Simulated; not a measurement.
`C[SiH2]C(C)O`. The species carries charge 0 and has multiplicity 1.

```
atom   x (Å)   y (Å)   z (Å)
  C1   1.154  -1.411   1.138
 Si2   1.013  -0.291  -0.355
  C3  -0.421   0.945  -0.201
  C4  -1.778   0.277  -0.244
  O5  -0.385   1.887  -1.275
  H6   1.281  -0.829   2.055
  H7   0.260  -2.028   1.247
  H8   2.013  -2.079   1.042
  H9   2.263   0.514  -0.513
 H10   0.825  -1.092  -1.596
 H11  -0.328   1.475   0.761
 H12  -2.572   1.026  -0.184
 H13  -1.899  -0.415   0.593
 H14  -1.909  -0.280  -1.175
 H15   0.482   2.300  -1.294
```

(1) What are the harmonic wavenumbers in cm⁻¹ at PBE0-D4/def2-TZVP (finite differences of forces, unscaled)? (An estimate is asked.)

(2) Is this a minimum?

(3) Give the ideal-gas thermochemistry at 298.15 K and 1 bar (rigid rotor, harmonic oscillator; point group C1, symmetry number 1).

(4) And at 400, 500, 600, 800 and 1000 K?

Results:

(1) The program gave: 70, 133, 148, 232, 256, 294, 303, 410, 500, 604, 676, 720, 752, 877, 895, 917, 947, 1006, 1061, 1125, 1264, 1276, 1295, 1364, 1403, 1450, 1452, 1472, 1495, 2177, 2209, 2963, 3045, 3051, 3118, 3127, 3136, 3137, 3856.

(2) Yes, all 39 modes are real.

(3) Zero-point energy 324.3 kJ/mol; H(298) − E = 348.2 kJ/mol; entropy 360.8 J/(mol·K), of which translation 165.0, rotation 112.2, vibration 83.6; G(298) − E = 240.6 kJ/mol. Modes under 100 cm⁻¹ are hindered rotations or soft bends, so the harmonic entropy is rough.

(4) 
```tsv
T (K)	H − E (kJ/mol)	S (J/mol/K)	G − E (kJ/mol)
400	362.8	402.9	201.7
500	380.1	441.2	159.5
600	399.6	476.8	113.5
800	444.3	540.9	11.6
1000	494.8	597.1	-102.3
```

Wall-clock times of runs on this molecule (15 atoms): PBE0-D4/def2-TZVP relaxation, 36 s; PBE0-D4/def2-TZVP vibrational analysis, 4.8 min. They ran on 4 threads of Arm Neoverse V1. The hosts were shared, so the times are rough. The program was a development build.
